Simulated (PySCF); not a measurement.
# Am⁸⁵⁺: ionisation energy

Am⁸⁵⁺ [Ne] (1S) → Am⁸⁶⁺ [He] 2s2 2p5 (2P), as a difference of total energies. All numbers are calculated (PySCF 2.14, the spin-free X2C one-electron Hamiltonian (Gaussian nucleus), in an uncontracted even-tempered set (18 s from 75 bohr⁻², ratio 2.2; 13 p from 97 bohr⁻², ratio 2.2; 5 d from 370 bohr⁻², ratio 2.4; 5 f from 560 bohr⁻², ratio 2.4; 4 g from 840 bohr⁻², ratio 2.4)). Correlated levels: nothing frozen; virtual orbitals above 40 to 60 times the deepest correlated orbital energy dropped. The calculations carry no spin-orbit coupling.

```json
{"method": "UHF", "ionisation energy (eV)": "28441.4"}
{"method": "LDA", "ionisation energy (eV)": "28431.1"}
{"method": "PBE", "ionisation energy (eV)": "28434.4"}
{"method": "PBE0", "ionisation energy (eV)": "28436.6"}
{"method": "r2SCAN", "ionisation energy (eV)": "28443.1"}
{"method": "r2SCANh", "ionisation energy (eV)": "28443.1"}
{"method": "B2PLYP", "ionisation energy (eV)": "28440.0"}
{"method": "MP2 (all electrons)", "ionisation energy (eV)": "28443.5"}
{"method": "SCS-MP2 (all electrons)", "ionisation energy (eV)": "28443.3"}
```

Problem. How much does correlation contribute at MP2 (all electrons)?

Solution. 28443.5 − (28441.4) = 2.1 eV, measured against UHF.

A first-order spin-orbit estimate (lowest level to lowest level, LS coupling) adds -1331.7 eV.

For this ion Breit and QED terms and the two-electron picture change, all absent here, outweigh the differences among the correlated methods.

For comparison: 27110 ± 220 eV (theoretical estimate listed by NIST; NIST Atomic Spectra Database, ionization energies).
